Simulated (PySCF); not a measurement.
Spectrum to structure. The calculation used TDDFT wB97X-D/def2-SVPD, vertical, gas phase, core orbitals frozen in the response (PySCF 2.14.0, density-fitted response routines). Geometries: PBE0-D3(BJ)/def2-SVP, one conformer each.

```csv
state,E (eV),f,"main configurations (H = HOMO, L = LUMO)"
S1,6.59,0.015,H→L (85%)
S2,7.17,0.050,"H→L+1 (38%), H→L+2 (31%), H→L+3 (16%)"
S3,7.30,0.011,H-1→L (75%)
S4,7.59,0.0046,"H→L+1 (43%), H→L+2 (21%), H→L+3 (13%)"
S5,7.79,0.168,"H→L+2 (31%), H→L+3 (29%), H-1→L+1 (11%)"
S6,8.02,0.216,"H-1→L+2 (21%), H→L+3 (18%), H-1→L+1 (18%)"
S7,8.14,0.033,"H→L+5 (32%), H-1→L+1 (17%), H-3→L (11%)"
S8,8.19,0.010,"H→L+4 (20%), H→L+7 (16%), H-1→L+2 (13%)"
S9,8.22,0.120,"H-2→L (56%), H→L+4 (20%)"
S10,8.32,0.019,"H-3→L (44%), H-2→L (9%), H-1→L+3 (9%)"
```

Triplets computed (Tamm–Dancoff): 5.99, 6.43, 6.91, 7.20 eV.

Question: Which candidate is it? All have the formula C3H12OSi2.
A. `C(C)[SiH2]O[SiH2]C`
B. `CC[Si@H]([SiH3])OC`
C. `CC[Si@H](C)O[SiH3]`

Answer: B. Its S1, at 6.59 eV, is the lowest among the candidates; the nearest of the others has S1 at 7.36 eV. S1 is HOMO→LUMO (85%). Löwdin shares by element: HOMO silicon 36%, oxygen 23%, carbon 15% or more (atoms not listed hold the other 26%); LUMO silicon 45%, hydrogen 8% or more, carbon 7% or more (atoms not listed hold the other 39%). At the same level the other candidates give, for their lowest levels:
- `CC[SiH2]O[SiH2]C`: 7.44 eV (f 0.001); 7.63 eV (f 0.002); 7.96 eV (f 0.013); 8.23 eV (f 0.001); 8.30 eV (f 0.034); T1 7.20 eV; HOMO -9.86, LUMO 2.03 eV
- `CC[Si@H](C)O[SiH3]`: 7.36 eV (f 0.001); 7.66 eV (f 0.000); 8.11 eV (f 0.013); 8.18 eV (f 0.009); 8.43 eV (f 0.012); T1 7.11 eV; HOMO -9.79, LUMO 1.90 eV

Shape of the structure used: `[CH3:1][CH2:2][Si@H:3]([SiH3:4])[O:5][CH3:6]`: C1–C2–Si3–Si4 176°, C2–Si3–O5–C6 -84°.

Time and hardware: 3 timed runs behind this (TDDFT wB97X-D/def2-SVPD; inputs of 18 atoms) needed 3.2 to 3.8 min of wall time each, on one thread (processor not recorded).
